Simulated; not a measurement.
The numbers below are computed, except where a source is named.
The astatine anion At-, [Rn], held by a Watson sphere: a shell of charge +1 at radius R that stands for the Madelung well of a crystal (potential energy -1/R inside, -1/r outside, in hartree with lengths in bohr). Code: a radial shooting solver on a logarithmic mesh with Libxc functionals. Model: scalar-relativistic Kohn-Sham, PBEsol, spin-polarised, spherical densities, finite nucleus; Fermi nuclear charge, rms radius of each element as measured or else 0.836 A^(1/3) + 0.57 fm. Response by self-consistent Sternheimer equations with the Hartree and adiabatic LDA kernel, the relativistic mass of each level held fixed and spin-orbit coupling left out. The sphere does not respond.

R (bohr)  e(5d) (eV)  e(6s) (eV)  e(6p) (eV)  <r> 6p (bohr)  sum of <r^2> (bohr^2)  X-ray form factor at sin(theta)/lambda = 0.3 1/angstrom  alpha (bohr^3)
3.64         -38.252     -18.472      -6.337          2.740                  88.92                                                   63.676           55.37
4.21         -37.798     -17.928      -5.809          2.782                  90.83                                                   63.688           62.53
4.28         -37.743     -17.866      -5.746          2.786                  91.03                                                   63.689           63.38
5.14         -37.102     -17.164      -5.033          2.825                  92.95                                                   63.695           73.00
6.19         -36.426     -16.462      -4.316          2.849                  94.31                                                   63.697           82.17
6.28         -36.374     -16.409      -4.262          2.850                  94.39                                                   63.697           82.82

Timing: 6 timed runs behind this needed 0.42 to 0.45 s of wall time each (median 0.43 s), on one thread of Arm Neoverse V2. The hosts were shared with other jobs.
